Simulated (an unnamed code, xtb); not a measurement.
**Ranking isomers of C5H7ClOSi**

3 gas-phase structures of C5H7ClOSi, from a drawn sample of its isomers (lower ones may exist). Each was relaxed with GFN2-xTB; where two conformers were screened, the lower at r2SCAN-D4/def2-SVP is listed:

A. `C=C1C=C(CCl)[SiH2]O1`, a singlet
B. `[SiH3]OC1=C(Cl)C=CC1`, a singlet
C. `C#C[C@@H]1CCO[Si@H]1Cl`, a singlet

Make a reasoned guess at their ranking by r2SCAN-D4/def2-SVP single-point energy.

Calculated order at r2SCAN-D4/def2-SVP: C (0.0), A (9.7), B (20.3) kcal/mol.

Energies above the lowest of each column, in kcal/mol; the last columns are at PBE-D3(BJ)/def2-SVP geometries and were run for some of them only (a dash: not run or not comparable):

```json
{"structure": "C", "GFN2-xTB": "6.6", "HF/STO-3G": "0.0", "r2SCAN-D4/def2-SVP": "0.0", "PBE-D3(BJ)/def2-SVP": "0.0", "CCSD(T)/def2-SVP + ΔMP2/def2-TZVPP": "0.0"}
{"structure": "A", "GFN2-xTB": "14.7", "HF/STO-3G": "26.9", "r2SCAN-D4/def2-SVP": "9.7", "PBE-D3(BJ)/def2-SVP": "8.2", "CCSD(T)/def2-SVP + ΔMP2/def2-TZVPP": "15.5"}
{"structure": "B", "GFN2-xTB": "0.0", "HF/STO-3G": "36.9", "r2SCAN-D4/def2-SVP": "20.3", "PBE-D3(BJ)/def2-SVP": "–", "CCSD(T)/def2-SVP + ΔMP2/def2-TZVPP": "–"}
```

CCSD(T)/def2-SVP + ΔMP2/def2-TZVPP puts C lowest of those it was run on; GFN2-xTB picks B. Some further structures that were screened fall inside this span and aren't listed. Flexible structures stand in one conformer each, not always the lowest. Frequencies (GFN2-xTB) were run for A, C alone. ΔMP2 is the change of the MP2 energy from the smaller to the larger basis.

Programs: unnamed code, xtb 6.7.1.

Wall-clock times with 15 atoms in the input: unnamed code (12 runs), 0.59 to 81 s each. They ran on 2 threads of Intel Xeon at 2.7 GHz. Each time covers all that its run computed. The hosts were shared with other jobs. The unnamed code was a development build.
